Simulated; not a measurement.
A nudged elastic band was laid between two geometries of ClF2H4N2Ta + H2 (12 atoms, charge 0, multiplicity 1).

All numbers below come from RKS B3LYP-D4/def2-SVP.

```json
{
  "movable images": "5",
  "climbing image": "yes",
  "spring": "5.0 eV/Å²",
  "optimiser": "quadratic models (default)",
  "start path": "through a guess of the saddle point",
  "force threshold": "0.05 eV/Å",
  "iteration limit": "60",
  "end points": "relaxed"
}
```

Initial state:

```xyz
12
Properties=species:S:1:pos:R:3
Ta -0.091 0.328 0.063
Cl 2.175 1.025 0.079
F 0.007 0.024 1.946
N 0.205 -0.173 -1.844
H -0.333 -0.910 -2.300
H 1.040 0.036 -2.387
N -1.104 1.988 -0.064
H -1.404 2.505 0.763
H -1.395 2.455 -0.919
F -1.389 -1.064 -0.004
H 1.038 -2.425 0.495
H 1.683 -2.023 0.508
```

Final state:

```xyz
12
Properties=species:S:1:pos:R:3
Ta -0.766 -0.230 0.129
Cl 3.312 0.242 -0.683
F -1.102 -0.621 1.966
N 0.076 -0.507 -1.647
H -0.436 -0.910 -2.434
H 1.075 -0.487 -1.861
N -0.856 1.726 0.187
H -1.208 2.239 0.997
H -0.650 2.359 -0.582
F -2.259 -1.246 -0.470
H 0.910 -0.635 0.635
H 2.335 -0.164 0.099
```

**Question.** What changes between the two ends?

**Answer.** Bonds broken: Ta1–Cl2, H11–H12. Bonds formed: Ta1–H11, Cl2–H12. ClF2H4N2Ta + H2 becomes ClH + F2H5N2Ta.

**Question.** Give the energies along the band, and the barrier.

**Answer.** It converged. The highest image is number 4 of 0 to 6, 160.0 kJ/mol above the first end and 26.6 kJ/mol above the last; the last end lies 133.4 kJ/mol above the first. A vibrational analysis at the climbing image gives one clearly imaginary mode, 144i cm⁻¹: a first-order saddle point. The orbitals stay closed-shell, which can raise the energy where a bond breaks towards radicals; this wasn't checked here.

| image | path coordinate (Å) | energy (kJ/mol) | Ta1–Cl2 (Å) | H11–H12 (Å) | Ta1–H11 (Å) |
| --- | --- | --- | --- | --- | --- |
| 0 | 0.00 | 0.0 | 2.37 | 0.76 | 3.01 |
| 1 | 0.67 | 5.4 | 2.38 | 0.76 | 2.66 |
| 2 | 1.35 | 33.0 | 2.43 | 0.77 | 2.36 |
| 3 | 2.02 | 105.0 | 2.67 | 0.84 | 2.06 |
| 4 | 2.70 | 160.0 | 3.12 | 1.22 | 1.86 |
| 5 | 3.84 | 140.0 | 3.86 | 1.57 | 1.79 |
| 6 | 4.97 | 133.4 | 4.18 | 1.59 | 1.80 |

**Question.** What is the geometry of the highest image?

**Answer.** 
```xyz
12
Properties=species:S:1:pos:R:3:forces:R:3
Ta -0.505 -0.302 0.043 0.00 0.00 0.00
Cl 2.430 0.734 0.167 0.00 0.00 0.00
F -0.423 -0.184 1.952 0.00 0.00 0.00
N 0.106 -0.371 -1.847 0.00 0.00 0.00
H -0.403 -0.890 -2.565 0.00 0.00 0.00
H 1.006 -0.070 -2.219 0.00 0.00 0.00
N -0.881 1.637 0.070 0.00 0.00 0.00
H -0.791 2.180 0.928 0.00 0.00 0.00
H -0.827 2.239 -0.749 0.00 0.00 0.00
F -2.070 -1.295 -0.228 0.00 0.00 0.00
H 0.963 -1.388 0.414 0.00 0.00 0.00
H 1.824 -0.524 0.369 0.00 0.00 0.00
```

**Question.** What are the harmonic wavenumbers there?

**Answer.** 144i, 77, 95, 142, 152, 188, 201, 234, 295, 416, 507, 533, 611, 616, 640, 647, 671, 692, 701, 778, 980, 1104, 1332, 1496, 1499, 1815, 3509, 3531, 3606, 3639 cm⁻¹.

Time of the run: 10 min on 4 threads of Arm Neoverse V2, with other jobs on the host, peak memory 0.43 GiB.
